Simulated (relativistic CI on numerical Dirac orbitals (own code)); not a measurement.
## What each ingredient does to the levels of Hs83+

Base calculation: Dirac-Coulomb-Breit CI, separate exchange-only KLI orbitals for each configuration, QED by a radiative potential, unscaled Slater integrals.

Configuration list (outside the closed core [Ne]): 3s²3p⁶3d⁷, 3s²3p⁵3d⁸, 3s²3p⁴3d⁹, 3s3p⁶3d⁸, 3p⁶3d⁹, 3s3p⁵3d⁹, 3s²3p⁶3d⁶4s, 3s²3p⁶3d⁶4p, 3s²3p⁴3d⁸4s, 3s²3p⁶3d⁶4d, 3s²3p⁵3d⁷4s, 3s²3p⁶3d⁶4f, 3s²3p⁴3d⁸4p, 3s²3p⁶3d⁵4s², 3s²3p⁵3d⁷4p, 3s²3p⁶3d⁶5s. Levels of other configurations are missing.

Variants: (1) Breit term removed; (2) only the first 3 configurations. Shifts of the energy above 3s²3p⁶3d⁷ ⁴F9/2, in eV, for the lowest level and the first level of each name with at least 55 % of one term (blank where a level changes its place among those of its configuration and J or its character, or is not in the variant):

```csv
Level,Base,Δ(1),Δ(2)
3s²3p⁶3d⁷ ⁴F9/2,0.00,0.00,0.00
3s²3p⁶3d⁷ ⁴F7/2,407.14,+4.65,-0.19
3s²3p⁶3d⁷ ²H11/2,427.41,+10.68,-0.22
3s²3p⁶3d⁷ ²F7/2,443.05,+6.29,0.00
3s²3p⁶3d⁷ ²F5/2,448.98,+4.06,+0.01
3s²3p⁶3d⁷ ²D3/2,481.83,+1.15,+0.08
3s²3p⁶3d⁷ ⁴F5/2,824.57,+9.76,-0.28
3s²3p⁵3d⁸ ⁴G°11/2,980.82,+10.77,-0.21
3s²3p⁵3d⁸ ⁴F°9/2,1011.00,+9.69,+0.45
3s²3p⁵3d⁸ ²P°1/2,1033.26,+5.97,+0.64
3s²3p⁵3d⁸ ²P°3/2,1058.85,+3.37,+1.01
3s²3p⁵3d⁸ ⁴G°9/2,1399.21,+16.25,-0.09
3s²3p⁵3d⁸ ²H°11/2,1429.22,+19.60,-0.09
3s²3p⁵3d⁸ ²G°9/2,1463.67,+18.24,+0.45
3s²3p⁵3d⁸ ²F°5/2,1485.88,,+1.47
3s²3p⁵3d⁸ ⁴D°1/2,1853.70,+19.72,+1.02
3s²3p⁴3d⁹ ⁴F9/2,2023.05,+18.23,-0.68
3s²3p⁴3d⁹ ²P1/2,2040.95,+15.35,-0.43
3s²3p⁴3d⁹ ²D5/2,2071.40,+14.38,-0.34
3s²3p⁴3d⁹ ⁴P1/2,2470.24,+22.13,-0.30
3s²3p⁴3d⁹ ²D3/2,2504.75,+21.42,-0.16
```

At this charge energies of transitions that change n are usually good to better than 1 %, and those within a shell (Δn = 0) to a few per cent.

Ionisation energy from the two ground configurations alone: base 11830.8 eV; Breit term removed 11840.9 eV. The NIST ASD value (theoretical) is 11830 eV.

LS names give the leading component of a level, which can be under half, so a name can repeat, a term be missing and a line seem to break the LS rules.

Run times: 3 timed runs behind this needed 0.13 to 1.8 s of wall time each, on one thread (processor not recorded).
